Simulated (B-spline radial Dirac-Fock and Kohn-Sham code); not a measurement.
# Magnetic form factor of the 5f shell of Cm³⁺

System: curium as Cm³⁺, configuration [Rn] 5f5 6d2 (an excited configuration).

The run's input, task.json:

```json
{"items": [{
  "Z": 96,
  "q": 3,
  "cfg": [[1, 0, 2], [2, 0, 2], [2, 1, 6], [3, 0, 2], [3, 1, 6], [3, 2, 10], [4, 0, 2], [4, 1, 6], [4, 2, 10], [4, 3, 14], [5, 0, 2], [5, 1, 6], [5, 2, 10], [5, 3, 5], [6, 0, 2], [6, 1, 6], [6, 2, 2]],
  "A": 247,
  "rrms": 5.8153,
  "do": ["scatter"],
  "s": [0.0, 0.05, 0.1, 0.15, 0.2, 0.25, 0.3, 0.35, 0.4, 0.45, 0.5, 0.6, 0.7, 0.8, 0.9, 1.0, 1.1, 1.2, 1.4, 1.6, 1.8, 2.0, 2.5, 3.0, 3.5, 4.0, 5.0, 6.0],
  "pz": [0, 0.1, 0.14, 0.2, 0.27, 0.38, 0.54, 0.75, 1.0, 1.5, 2.0, 2.9, 4.0, 5.6, 7.8, 11.0, 15.0, 21.0, 30.0, 42.0, 59.0],
  "hv_scatter": [1000, 2000, 5000, 8047.8, 30000, 50000, 500000, 1000000]
}]}
```

Launch: `python xray_run.py task.json out`

Calculated with an atomic code on a B-spline grid, using relativistic Hartree-Fock (Dirac-Fock) wave functions, averaged over the configuration. ⟨j_K⟩ is the integral of the 5f radial density with the spherical Bessel function j_K(4πsr), s = sin θ/λ.

```
s (Å⁻¹)     ⟨j0⟩     ⟨j2⟩    ⟨j4⟩    ⟨j6⟩
      0   1.0000   0.0000  0.0000  0.0000
   0.05   0.9732   0.0106  0.0001  0.0000
    0.1   0.8975   0.0400  0.0008  0.0000
   0.15   0.7851   0.0812  0.0034  0.0001
    0.2   0.6521   0.1258  0.0093  0.0005
   0.25   0.5143   0.1660  0.0189  0.0016
    0.3   0.3844   0.1965  0.0319  0.0036
   0.35   0.2706   0.2148  0.0471  0.0071
    0.4   0.1770   0.2208  0.0629  0.0118
   0.45   0.1042   0.2161  0.0778  0.0179
    0.5   0.0509   0.2030  0.0908  0.0248
    0.6  -0.0085   0.1616  0.1079  0.0398
    0.7  -0.0251   0.1142  0.1124  0.0535
    0.8  -0.0197   0.0717  0.1062  0.0636
    0.9  -0.0061   0.0388  0.0930  0.0690
      1   0.0078   0.0164  0.0763  0.0700
    1.1   0.0185   0.0030  0.0591  0.0671
    1.2   0.0251  -0.0034  0.0431  0.0615
    1.4   0.0275  -0.0037  0.0187  0.0461
    1.6   0.0217   0.0025  0.0049  0.0302
```

Radial moments of the shell: ⟨r²⟩ = 1.475, ⟨r⁴⟩ = 3.992, ⟨r⁶⟩ = 18.65 in powers of bohr.
